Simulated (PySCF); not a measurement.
# Electron affinity of Ra by level of theory

Ra- [Rn] 6d1 7s2 (2D) → Ra [Rn] 7s2 (1S), as a difference of total energies. Calculation: PySCF 2.14, in aug-cc-pVTZ-X2C; scalar relativity by spin-free X2C-1e. Correlated levels: valence: [Rn] frozen. The calculations carry no spin-orbit coupling.

| method | electron affinity (eV) |
| --- | --- |
| UHF | -0.697 |
| MP2 (valence) | -0.631 |
| SCS-MP2 (valence) | -0.640 |
| CCSD (valence) | -0.552 |
| CCSD(T) (valence) | -0.518 |

The configuration of this anion was assumed by filling the next shell in order. It is not the known or likely ground configuration (Ca⁻, Sr⁻ and Ba⁻, for instance, bind a p electron), so these values are not the electron affinity of the element.

A negative affinity means that the anion lies above the atom at that level of theory.

The coupled-cluster amplitudes are large for Ra- (T1 above 0.03 or a double amplitude above 0.15), so a single reference is strained.
